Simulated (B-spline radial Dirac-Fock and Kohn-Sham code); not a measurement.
These are calculated numbers from a radial atomic solver; the model is relaxed Dirac-Fock hole states (ΔSCF) with Breit and QED corrections and a finite nucleus. Electron correlation is not included.

Question: Identify the element and charge state from the binding energies below (tabulated ground configuration; the least bound level is included).

```
level  binding energy (eV)
    K              28544.5
   L1               4834.2
   L3               4323.2
   M3               1222.9
   M4               1011.5
   M5               1003.5
   N1                592.0
```

Answer: In²⁰⁺: Z = 49 with 29 electrons, [Ar] 3d10 4s1. The hydrogen-like estimate √(E/Ry) = 45.8 for the K level lies 3.2 below Z (screening lowers it, relativity raises it); the outermost level, at 592.0 eV, fixes the charge.

Question: An atom or ion in its tabulated ground configuration has these computed binding energies (the last is its least bound level). Which is it?

```csv
level,binding energy (eV)
L2,23669.6
L3,18987.2
M3,4864.3
N4,941.8
O4,146.8
P3,35.44
Q1,11.91
```

Answer: Cm⁺: Z = 96 with 95 electrons, [Rn] 5f7 7s2.
